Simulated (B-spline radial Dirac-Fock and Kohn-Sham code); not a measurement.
**Elastic and transport cross sections of seaborgium for positrons**

Calculated with a B-spline atomic structure program, using relativistic (Dirac) partial waves in the static field of the Dirac-Fock atom, without polarisation or absorption potentials. Below a few hundred eV the neglected polarisation potential matters, most of all at small angles. σ_tr1 and σ_tr2 weight the cross section with 1 − P₁ and 1 − P₂ of cos θ; "backward" is the share scattered beyond 90°.

```tsv
energy (eV)	σ (a₀²)	σ_tr1 (a₀²)	σ_tr2 (a₀²)	σ/σ_tr1	backward (%)
142	22.6	4.42	7.48	5.12	5.7
181	20.9	3.76	6.40	5.56	5.2
200	?	?	?	?	?
1470	9.36	0.773	1.43	12.1	2.0
2770	7.08	0.433	0.839	16.3	1.3
3090	6.74	0.390	0.760	17.3	1.2
6440	4.77	0.182	0.372	26.3	0.73
10200	3.80	0.109	0.228	34.9	0.51
15000	3.11	0.0689	0.148	45.1	0.36
16900	2.91	0.0596	0.129	48.9	0.32
18500	2.78	0.0532	0.116	52.1	0.30
19000	2.74	0.0515	0.113	53.1	0.29
22600	2.49	0.0413	0.0915	60.2	0.24
111000	1.03	0.00453	0.0112	227	0.040
123000	0.972	0.00389	0.00966	250	0.035
137000	0.919	0.00332	0.00829	277	0.030
```

Q: Fill in the row for 200 eV.

A: σ = 20.2 a₀², σ_tr1 = 3.51 a₀², σ_tr2 = 5.99 a₀², σ/σ_tr1 = 5.76, backward 5.0 %. The ratio σ/σ_tr1 is roughly the number of elastic collisions that randomise the direction.
